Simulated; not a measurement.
Results at the PBE0-D4/def2-TZVP geometry: HOMO energy (ωB97M-V/def2-TZVPP) -9.61 eV; HOMO–LUMO gap (PBE0/def2-TZVPP) 6.39 eV; LUMO energy (B3LYP/def2-TZVPP) -1.35 eV.

Each molecule was computed in one conformer, which needn't be the lowest.

(1) Which molecule gave them?
A. `COB[SiH2][SiH3]`
B. `OC1=NCN1`
C. `B[SiH2]OC[SiH3]`
D. `CB[SiH](O)[SiH3]`

Results:

(1) A. The others give `OC1=NCN1`: -9.44, 8.01, 0.50; `B[SiH2]OC[SiH3]`: -10.04, 5.29, -2.71; `CB[SiH](O)[SiH3]`: -9.20, 5.16, -2.17.

B3LYP here is the variant with VWN-RPA as its local correlation; programs differ in this.

Wall time of a run on species here: PBE0-D4/def2-TZVP vibrational analysis, 2.6 min. It ran on 2 threads of Arm Neoverse V1. Shared host; development build.
